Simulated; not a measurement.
Reactions of CH7FGeSi, SMILES `C[SiH](F)[GeH3]`.

Program: an electronic-structure code. Geometries: PBE0-D4/def2-TZVP. ΔE: electronic, gas phase. CCSD(T)/CBS adds triple-zeta CCSD(T) − MP2 to the extrapolated MP2 energy (def2 sets, frozen cores). This one scheme is used for every species. For Ga, Ge outer-core shells are correlated without core-valence functions, which leaves a few kJ/mol of doubt a bond. Scalar relativity is left out up to krypton. One conformer a species, not always the lowest.

Order these by ΔE at CCSD(T)/CBS, lowest first. (An estimate is asked.)
A. `C[SiH](F)[GeH3]` + `Cc1cccnc1` → `Cc1ccc(C)nc1` + `F[SiH2][GeH3]`
B. `C[SiH](F)[GeH3]` + `N[SiH](Cl)Cl` → `C[SiH](F)N[SiH](Cl)Cl` + GeH₄
C. `C[SiH](F)[GeH3]` + H–F → `C[SiH](F)F` + GeH₄
D. `C[SiH](F)[GeH3]` + `F[SiH]1CN1` → `F[SiH]1C[N]1[GeH3]` + `C[SiH2]F`
E. `C[SiH](F)[GeH3]` + `[NH2][Ga]([F])[F]` → `C[NH][Ga]([F])[F]` + `F[SiH2][GeH3]`
F. `C[SiH](F)[GeH3]` + `N=C=S` → `S=C=[N][GeH3]` + `C[SiH2]F`
G. `C[SiH](F)[GeH3]` + HCl → `C[SiH](F)Cl` + GeH₄
H. `C[SiH](F)[GeH3]` + `CC(O)=S` → `CC(=S)[O][GeH3]` + `C[SiH2]F`

C (-1.54 eV), G (-1.06 eV), B (-0.75 eV), F (-0.43 eV), D (-0.17 eV), H (+0.12 eV), A (+0.35 eV), E (+0.96 eV).

Largest T1 diagnostic: 0.019, for `N=C=S`.

Wall-clock times of runs on species here: PBE0-D4/def2-TZVP vibrational analysis (17 runs), 1.2 s to 4.2 min each. They ran on 2 to 4 threads of various AMD EPYC, Arm Neoverse and Intel Xeon processors (where recorded), plus one NVIDIA H100 GPU for one of the runs. Some shared hosts and GPUs; development build.
